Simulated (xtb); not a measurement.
The aim was a calculation of BF3, charge -1, doublet, geometry from GFN2-xTB (a state made from the parent by changing its charge; the spin is typed, not shown lowest), atoms displaced at random by about 0.06 Å a coordinate with GFN2-xTB (xtb).

xtb was given this input:
```
$ xtb mol.xyz --gfn 2 --chrg -1 --uhf 1 --ohess --iterations 3 --json

# file mol.xyz
4

B     -0.06408297     0.17274275     0.35918886
F     -1.27797736    -0.60200601     0.14874446
F      0.03018202     1.04915515    -0.83689232
F      1.13641948    -0.68410186     0.24815913
```

Output, abridged:

```
          :  -> integral cutoff          0.2500000E+02      :
          :  -> integral neglect         0.1000000E-07      :
          :  -> SCF convergence          0.1000000E-05 Eh   :
          :  -> wf. convergence          0.1000000E-03 e    :
          :  Broyden damping             0.4000000          :
          :  net charge                         -1          :
          :  unpaired electrons                  1          :
          ...................................................

 iter      E             dE          RMSdq      gap      omega  full diag
   1    -15.6048162 -0.156048E+02  0.976E+00    9.93       0.0  T
   2    -15.7126450 -0.107829E+00  0.556E+00   10.22       1.0  T
   3    -15.7169059 -0.426089E-02  0.195E+00   10.52       1.0  T

   *** convergence criteria cannot be satisfied within 3 iterations ***

         #    Occupation            Energy/Eh            Energy/eV
      -------------------------------------------------------------
         1        2.0000           -0.5330151             -14.5041
       ...           ...                  ...                  ...
         7        2.0000           -0.2496480              -6.7933
         8        2.0000           -0.2302009              -6.2641
         9        2.0000           -0.2277449              -6.1973
        10        2.0000           -0.2236856              -6.0868
        11        2.0000           -0.2177415              -5.9250
        12        2.0000           -0.2160008              -5.8777
ERROR STOP

Error termination. Backtrace:
        13        1.0000           -0.0276679              -0.7529 (HOMO)
        14                          0.3588271               9.7642 (LUMO)
        15                          0.4234878              11.5237
        16                          0.5003122              13.6142
      -------------------------------------------------------------
                  HL-Gap            0.3864950 Eh           10.5171 eV
             Fermi-level            0.0218726 Eh            0.5952 eV

########################################################################
[ERROR] Program stopped due to fatal error
-3- Single point calculation terminated
-2- xtb_calculator_singlepoint: Electronic structure method terminated
-1- scf: Self consistent charge iterator did not converge
########################################################################

abnormal termination of xtb
```

Question: What went wrong, and how is it mended?

Answer: --iterations 3 is too few SCF cycles. The run doesn't converge: `-1- scf: Self consistent charge iterator did not converge`. Mend: leave the default.
```diff
-$ xtb mol.xyz --gfn 2 --chrg -1 --uhf 1 --ohess --iterations 3 --json
+$ xtb mol.xyz --gfn 2 --chrg -1 --uhf 1 --ohess --json
```
The mended run converges and, as --ohess asks, relaxes the displaced structure; the total energy at the optimised geometry is -15.70824 Eh.
